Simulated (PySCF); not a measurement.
## Correlation energy of Pa⁷⁴⁺ (protactinium, charge +74)

[Ne] 3s2 3p5, 2P determinant. Computed with PySCF 2.14 in an even-tempered Gaussian basis (17 s from 25 bohr⁻², ratio 2.5; 13 p from 32 bohr⁻², ratio 2.5; 4 d from 130 bohr⁻², ratio 2.7; 4 f from 190 bohr⁻², ratio 2.7), with scalar relativity by spin-free X2C-1e. Frozen: 1s2; 15 electrons correlated; the 19 highest virtual orbitals of each spin left out.

```tsv
level	correlation energy (mhartree)
CCSD	-695.04
(T)	-0.39
CCSD(T)	-695.43
```

Diagnostics: T1 = 0.00015, D1 = 0.0006, largest double amplitude 0.010.

Spin-orbit coupling, absent here, splits the open shell strongly.

Cost of the coupled-cluster step: of the order of 24 core-seconds, for 15 correlated electrons.

At this charge the one-electron X2C treatment keeps the bare 1/r₁₂, with no two-electron picture change or Breit term. The effect here is smaller than on the frozen 1s shell; and a scalar Hamiltonian misses the large spin-orbit splitting of the p shells, which matters for ns² → np² pairs.
